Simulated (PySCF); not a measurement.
CH₄Si, triplet, geometry from GFN2-xTB (a higher spin typed on purpose: for a closed-shell molecule this is an excited state); PySCF with DF-MP2/cc-pVDZ.

This input is right and runs as meant.

Here is a job for PySCF.
```python
from pyscf import gto, scf, mp

mol = gto.M(
    atom='''
C    -1.22426281   -0.02855778    0.10302269
Si    0.60423509   -0.02037130   -0.11393472
H    -1.69861158    0.41099405    0.96776529
H    -1.90903764   -0.46242208   -0.60427614
H     1.32043894   -0.80621595    0.88593750
H     1.17349582    1.31418888   -0.27247670
''',
    basis='cc-pvdz',
    spin=2,
    verbose=4,
)

mf = scf.UHF(mol)
mf = mf.density_fit(auxbasis='def2-universal-jkfit')
mf.kernel()

pt = mp.MP2(mf, frozen=6)
pt.kernel()
print('E(MP2) = %.10f' % pt.e_tot)
```

It converges to -329.24229 Eh.

Edit:
```diff
-pt = mp.MP2(mf, frozen=6)
+pt = mp.MP2(mf, frozen=[1, 2, 3, 4, 5, 6])
 pt.kernel()
```

Q: What happens when this is run?

A: The frozen orbitals were listed from 1, but PySCF counts from 0. The run ends without an error, but with the wrong result: -329.19123 Eh against -329.24229 Eh for the correct input (32.04 kcal/mol). Signs: MP2 correlation energy -0.1501 Eh in place of -0.2012 Eh.

Edit:
```diff
-pt = mp.MP2(mf, frozen=6)
+pt = mp.MP2(mf)
 pt.kernel()
+pt.frozen = 6
 print('E(MP2) = %.10f' % pt.e_tot)
```

Q: What happens when this is run?

A: frozen was set behind kernel(). The run ends without an error, but with the wrong result: -329.25172 Eh against -329.24229 Eh for the correct input (-5.92 kcal/mol). Signs: MP2 correlation energy -0.2106 Eh in place of -0.2012 Eh.

Edit:
```diff
-pt = mp.MP2(mf, frozen=6)
-pt.kernel()
+pt = mp.MP2(mf)
+pt.kernel(6)
 print('E(MP2) = %.10f' % pt.e_tot)
```

Q: Predict the outcome of the edited job.

A: The core count was passed to kernel() in place of the constructor. The run ends without an error, but with the wrong result: -329.25172 Eh against -329.24229 Eh for the correct input (-5.92 kcal/mol). Signs: MP2 correlation energy -0.2106 Eh in place of -0.2012 Eh.

Edit:
```diff
-pt = mp.MP2(mf, frozen=6)
+pt = mp.MP2(mf)
 pt.kernel()
```

Q: What does the program do after this edit?

A: frozen was left out, so core electrons are correlated in a valence basis. The run ends without an error, but with the wrong result: -329.25172 Eh against -329.24229 Eh for the correct input (-5.92 kcal/mol). Signs: MP2 correlation energy -0.2106 Eh in place of -0.2012 Eh.
